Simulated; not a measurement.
Es+, configuration [Rn] 5f10 6d1.5 7s0.5 (fractional occupations, a model configuration).

All-electron calculation, scalar-relativistic Kohn-Sham, LDA (Slater exchange, Perdew-Wang correlation), spin-polarised, spherical densities, finite nucleus; open shells are filled with parallel spins first (spin-orbit coupling, left out, can overturn this in heavy ions); Fermi nuclear charge, rms radius 5.85 fm (estimated from 0.836 A^(1/3) + 0.57 fm). Program: a radial shooting solver on a logarithmic mesh with Libxc functionals.

Energy parts (hartree):
| part | energy |
|---|---|
| total | -33777.8652 |
| kinetic | 41031.6665 |
| electron-nucleus | -86696.1128 |
| Hartree | 12410.2438 |
| exchange-correlation | -523.6626 |

Orbitals (lengths in bohr, moments of r in powers of bohr; r(max) is where P^2 peaks):
| orbital | occ. | eigenvalue (hartree) | <r^4> | r(max) |
|---|---|---|---|---|
| 1s up | 1 | -5104.421 | 1.315e-07 | 0.007072 |
| 1s down | 1 | -5104.420 | 1.315e-07 | 0.007072 |
| 2s up | 1 | -982.7250 | 0.00001732 | 0.04300 |
| 2s down | 1 | -982.7230 | 0.00001732 | 0.04300 |
| 2p up | 3 | -794.1468 | 0.00001708 | 0.03757 |
| 2p down | 3 | -794.1449 | 0.00001708 | 0.03757 |
| 3s up | 1 | -254.1326 | 0.0006092 | 0.1224 |
| 3s down | 1 | -254.1123 | 0.0006091 | 0.1224 |
| 3p up | 3 | -202.6576 | 0.0007711 | 0.1270 |
| 3p down | 3 | -202.6363 | 0.0007711 | 0.1270 |
| 3d up | 5 | -162.8269 | 0.0006018 | 0.1042 |
| 3d down | 5 | -162.8092 | 0.0006017 | 0.1041 |
| 4s up | 1 | -67.68510 | 0.01187 | 0.2714 |
| 4s down | 1 | -67.66968 | 0.01186 | 0.2714 |
| 4p up | 3 | -50.91530 | 0.01715 | 0.2937 |
| 4p down | 3 | -50.90090 | 0.01714 | 0.2937 |
| 4d up | 5 | -35.75928 | 0.02109 | 0.2962 |
| 4d down | 5 | -35.74336 | 0.02107 | 0.2962 |
| 4f up | 7 | -20.32462 | 0.02167 | 0.2533 |
| 4f down | 7 | -20.30290 | 0.02162 | 0.2534 |
| 5s up | 1 | -15.83898 | 0.1942 | 0.5530 |
| 5s down | 1 | -15.77527 | 0.1934 | 0.5525 |
| 5p up | 3 | -10.46016 | 0.3287 | 0.6187 |
| 5p down | 3 | -10.38248 | 0.3272 | 0.6180 |
| 5d up | 5 | -5.28992 | 0.6335 | 0.6906 |
| 5d down | 5 | -5.20211 | 0.6319 | 0.6896 |
| 6s up | 1 | -2.54027 | 4.596 | 1.156 |
| 6s down | 1 | -2.45770 | 4.659 | 1.158 |
| 6p up | 3 | -1.27421 | 12.61 | 1.403 |
| 6p down | 3 | -1.20384 | 12.89 | 1.407 |
| 5f up | 7 | -0.59447 | 4.893 | 0.8423 |
| 5f down | 3 | -0.50618 | 5.284 | 0.8416 |
| 7s up | 0.5 | -0.39680 | 236.3 | 2.948 |
| 7s down | 0 | -0.34796 | 277.8 | 2.993 |
| 6d up | 1.5 | -0.29727 | 144.0 | 2.124 |
| 6d down | 0 | -0.24381 | 185.8 | 2.148 |

The highest occupied level is 6d up at -8.089 eV. The configuration is held as typed, so some empty levels lie below it. The spin density at the nucleus is 141.2 e/bohr^3 (1s 0.4, 2s -4.1, 3s -15.2, 4s 11.1, 5s -54.0, 6s 31.0, 7s 172.0). Summed over all electrons, <r^2> = 69.82 bohr^2, which gives a Langevin (diamagnetic) susceptibility term of -55.3 x 10^-6 cm^3/mol.

The calculation behind this took 0.4 s on one thread (processor not recorded).
